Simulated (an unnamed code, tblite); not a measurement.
Cost and result up the ladder for InH2(NCS) (CH₂InNS) (6 atoms). Charge 0, multiplicity 1. Geometry: r2SCAN-D4/def2-SVP.

```xyz
6

In   -1.035   -1.015    0.380
H    -1.784   -1.639   -1.018
H    -1.123   -1.201    2.071
N     0.411    0.376   -0.125
C     1.225    1.197   -0.445
S     2.306    2.282   -0.864
```

The unnamed code on 4 threads of Arm Neoverse V2 on a shared host; xTB runs through tblite. Times are rough, summed over both states, and most runs start from the orbitals of an earlier one. PBE0-D4/def2-TZVP serves as the yardstick here, not as an exact answer. The other state is a triplet.

In the def2 sets In takes a core potential; there is no spin–orbit coupling. The xTB rows come from tblite.

xTB has no spin-polarisation term.

```tsv
level	functions	vertical triplet (eV)	difference from PBE0-D4/def2-TZVP (eV)
r2SCAN-D4/def2-TZVP	161	3.46	-0.18
PBE0-D4/def2-TZVP	161	3.63	0.00
PBE-D4/def2-TZVP (with forces)	161	3.40	-0.24
GFN2-xTB	28	3.66	0.03
GFN1-xTB	30	4.60	0.97
```

(1) Estimate how long each takes.

Results:

(1) PBE-D4/def2-TZVP (with forces) 6.9 s; PBE0-D4/def2-TZVP 11 s; r2SCAN-D4/def2-TZVP 16 s. On shared hardware such times vary by a factor of up to 3.

Run times (inputs of 6 atoms), on Arm Neoverse V2: r2SCAN-D4/def2-TZVP single point in the unnamed code (2 runs), 2.5 to 13 s each on 4 threads. The machines were shared, and the unnamed code was a development build.
